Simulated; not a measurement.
Question: The mean radii <r> (bohr) of the occupied orbitals of an atom or ion are listed with their occupations. Calculated with a radial shooting solver on a logarithmic mesh with Libxc functionals: Dirac Kohn-Sham, AM05, spin-unpolarised, spherical densities, finite nucleus; Fermi nuclear charge, rms radius of each element as measured or else 0.836 A^(1/3) + 0.57 fm.

orbital  occ.       <r>
1s1/2       2  0.008996
2s1/2       2   0.03682
2p1/2       2   0.02802
2p3/2       4   0.04238
3s1/2       2   0.09845
3p1/2       2   0.09032
3p3/2       4    0.1159
3d3/2       4   0.09852
3d5/2       6    0.1053
4s1/2       2    0.2114
4p1/2       2    0.2061
4p3/2       4    0.2523
4d3/2       4    0.2431
4d5/2       6    0.2550
4f5/2       6    0.2337
4f7/2       8    0.2392
5s1/2       2    0.4149
5p1/2       2    0.4189
5p3/2       4    0.5073
5d3/2       4    0.5307
5d5/2       6    0.5557
6s1/2       2    0.8249
6p1/2       2    0.8670
5f5/2       6    0.6201
5f7/2       8    0.6346
6p3/2       4     1.081
6d3/2       4     1.309
6d5/2       6     1.397
7s1/2       2     1.889
7p1/2       2     2.214
7p3/2       3     3.171

Name the element and its charge. Open shells, if any, fill j = l - 1/2 first.

Answer: Z = 117, tennessine, charge 0: Ts in [Rn] 5f14 6d10 7s2 7p5. The 1s radius gives Z: for a bare nucleus <r> = (2 gamma + 1)/(2Z) with gamma = sqrt(1 - (Z/c)^2), 0.008723 bohr for Z = 117, and screening makes it slightly larger (0.008996 here). The occupations add up to 117, and the charge is Z minus that.

Time and hardware: the run behind this took 0.23 s of wall time on one thread (processor not recorded).
